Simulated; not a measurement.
Computed order of ionisation of neptunium. At each step one electron was removed from each of the four highest sub-shells of the ion before, moves of one valence electron (up to charge 6) and mostly the configuration listed by NIST too were tried, and the lowest configuration was kept. All-electron calculation, scalar-relativistic Kohn-Sham, PBEsol, spin-polarised, spherical densities, finite nucleus; Fermi nuclear charge, rms radius of each element as measured or else 0.836 A^(1/3) + 0.57 fm. Program: a radial shooting solver on a logarithmic mesh with Libxc functionals. Open shells are filled with parallel spins first.

| species | lowest configuration found | NIST configuration | margin to the next tried (eV) | IE (eV) | NIST IE (eV) | kind |
|---|---|---|---|---|---|---|
| Np | [Rn] 5f5 7s2 | [Rn] 5f4 6d1 7s2 lies 1.463 eV higher | 1.377 | 5.730 | 6.266 | exp. |
| Np+ | [Rn] 5f5 7s1 | [Rn] 5f4 6d1 7s1 lies 1.828 eV higher | 1.521 | 11.869 | 11.5 | semi-emp. |
| Np2+ | [Rn] 5f5 | same | 2.156 | 21.539 | 19.7 | semi-emp. |
| Np3+ | [Rn] 5f4 | same | 6.143 | 35.123 | 33.8 | semi-emp. |
| Np4+ | [Rn] 5f3 | same | 9.956 | 50.074 | 48 | theory |
| Np5+ | [Rn] 5f2 | same | 14.052 | 66.162 | 65 | theory |
| Np6+ | [Rn] 5f1 | same | 13.007 | 83.239 | 92 | theory |
| Np7+ | [Rn] | [Hg] 5f1 6p5 lies 11.004 eV higher | 11.004 | 109.98 | 107 | theory |
| Np8+ | [Hg] 6p5 | differs (not computed) | 32.156 | 123.76 | 121 | theory |
| Np9+ | [Hg] 6p4 | differs (not computed) | 33.133 | 137.60 | 136 | theory |
| Np10+ | [Hg] 6p3 | differs (not computed) | 34.181 | 155.73 | 151 | theory |
| Np11+ | [Hg] 6p2 | same | 30.970 | 170.52 | 179 | theory |
| Np12+ | [Hg] 6p1 | same | 32.921 | 185.29 | 196 | theory |
| Np13+ | [Hg] | same | 35.217 | 237.86 | 233 | theory |

Reference values: NIST Atomic Spectra Database (exp. = measured, semi-emp. = semi-empirical, theory = theoretical value adopted there). Open shells are spherical and high-spin; term and fine-structure splittings are not resolved. Spin-orbit splitting is averaged out at the scalar-relativistic level. Tried without a valid solution: [Rn] 5f6 7s1.

Beside tabulated values, note that scalar-relativistic runs lack spin-orbit coupling.

Run times: 15 timed runs behind this took 0.29 to 0.35 s of wall time each (median 0.3 s), on one thread (processor not recorded).
